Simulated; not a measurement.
Results at the PBE0-D4/def2-TZVP geometry: size of the dipole moment (ωB97M-V/def2-TZVPP) 1.89 D; LUMO energy (ωB97M-V/def2-TZVPP) 2.53 eV; HOMO–LUMO gap (PBE/def2-TZVPP) 7.38 eV.

Each molecule was computed in one conformer, which needn't be the lowest.

Q: Which molecule gave them?
A. `CC(O)(F)CF`
B. `OC(F)(CF)CF`
C. `CCOC(F)(F)F`
D. `CC(F)OC(F)F`

A: B. The others give `CC(F)OC(F)F`: 1.82, 2.94, 8.70; `CCOC(F)(F)F`: 2.66, 2.58, 7.96; `CC(O)(F)CF`: 2.24, 2.57, 7.48.

Wall-clock times of runs on species here: PBE0-D4/def2-TZVP vibrational analysis (3 runs), 1.7 to 3.3 min each. They ran on 2 to 4 threads of Arm Neoverse V2 (where recorded), plus one NVIDIA H100 GPU for one of the runs. Some shared hosts and GPUs; development build.
